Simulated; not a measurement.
Ru3+, configuration [Kr] 4d5. Calculated with a radial shooting solver on a logarithmic mesh with Libxc functionals: scalar-relativistic Kohn-Sham, r2SCAN, spin-polarised, spherical densities, finite nucleus; open shells are filled with parallel spins first (spin-orbit coupling, left out, can overturn this in heavy ions); meta-GGA in the generalised Kohn-Sham scheme; Fermi nuclear charge, rms radius 4.4809 fm.

Local quantities along the radius. ELF = 1/(1 + alpha^2) is the electron localisation function; alpha = (tau - tau_W)/tau_unif compares the Pauli kinetic energy density with that of the uniform gas (summed over spins); s = |grad rho|/(2 (3 pi^2)^(1/3) rho^(4/3)) is the reduced gradient; 4 pi r^2 rho is in e/bohr. tau is taken from the large components.

r (bohr)	ELF	alpha	s	4 pi r^2 rho
0.002315	0.999	0.02296	0.5420	4.285
0.002653	0.999	0.02362	0.5262	5.382
0.003064	0.999	0.02455	0.5129	6.818
0.00351	0.999	0.02571	0.5034	8.481
0.004054	0.999	0.02729	0.4964	10.62
0.004644	0.999	0.02919	0.4926	13.04
0.005363	0.999	0.03178	0.4915	16.08
0.006145	0.999	0.03492	0.4932	19.42
0.007097	0.998	0.03924	0.4980	23.47
0.00813	0.998	0.04460	0.5055	27.73
0.00939	0.997	0.05218	0.5169	32.62
0.01076	0.996	0.06189	0.5311	37.45
0.01242	0.994	0.07618	0.5502	42.56
0.01423	0.991	0.09534	0.5723	47.08
0.01644	0.985	0.1249	0.6003	51.19
0.01883	0.973	0.1667	0.6309	54.07
0.02175	0.948	0.2345	0.6664	55.74
0.02512	0.896	0.3412	0.7019	55.80
0.02878	0.802	0.4967	0.7288	54.49
0.03324	0.646	0.7399	0.7376	52.08
0.03808	0.480	1.040	0.7100	49.61
0.04397	0.353	1.354	0.6278	47.83
0.05038	0.309	1.495	0.5083	47.92
0.05818	0.345	1.378	0.3806	50.56
0.06666	0.450	1.105	0.3037	55.36
0.07698	0.596	0.8235	0.2857	61.74
0.0882	0.707	0.6444	0.3163	67.13
0.1019	0.764	0.5564	0.3793	69.87
0.1167	0.757	0.5668	0.4534	68.24
0.1348	0.671	0.7004	0.5292	62.18
0.1544	0.507	0.9861	0.5656	54.36
0.1783	0.337	1.404	0.5115	47.30
0.2043	0.290	1.564	0.3679	44.62
0.2359	0.387	1.260	0.2326	46.79
0.2703	0.566	0.8759	0.2112	51.37
0.3122	0.716	0.6300	0.2762	54.55
0.3577	0.774	0.5402	0.3815	52.51
0.4131	0.758	0.5654	0.5228	44.31
0.477	0.633	0.7612	0.6840	32.62
0.5465	0.386	1.261	0.7940	22.37
0.6312	0.195	2.033	0.6929	15.53
0.7231	0.223	1.867	0.4081	13.34
0.8351	0.488	1.024	0.2690	13.67
0.9568	0.718	0.6272	0.3280	14.08
1.105	0.788	0.5184	0.4653	13.04
1.266	0.768	0.5489	0.6234	10.66
1.462	0.688	0.6736	0.8266	7.516
1.675	0.559	0.8874	1.073	4.792
1.935	0.386	1.261	1.430	2.641
2.216	0.227	1.843	1.919	1.347
2.56	0.105	2.918	2.724	0.5837
2.932	0.041	4.858	3.995	0.2315
3.387	0.011	9.337	6.421	0.07304
3.88	0.003	19.87	10.83	0.02008
4.481	0.000	52.74	20.59	0.003961
5.134	0.000	160.8	41.51	0.0006445

On this mesh the ELF has minima near r = 0.050, 0.20, 0.63 bohr, which separate the shells, and maxima near 0.10 (0.76), 0.36 (0.77), 1.1 (0.79).

Self-consistent cycle (total energy in hartree, residual of the potential): 1: -4521.468480, 9e+00; 2: -4527.272857, 4e+00; 3: -4529.447629, 6e-01; 4: -4529.491254, 2e-01; 5: -4529.503243, 3e-03; 6: -4529.503174, 2e-03; 7: -4529.503146, 7e-04; 8: -4529.503145, 4e-05; 9: -4529.503145, 2e-05; 10: -4529.503145, 1e-05; 11: -4529.503146, 1e-06.

The calculation behind this took 0.24 s of wall time on one thread (processor not recorded).
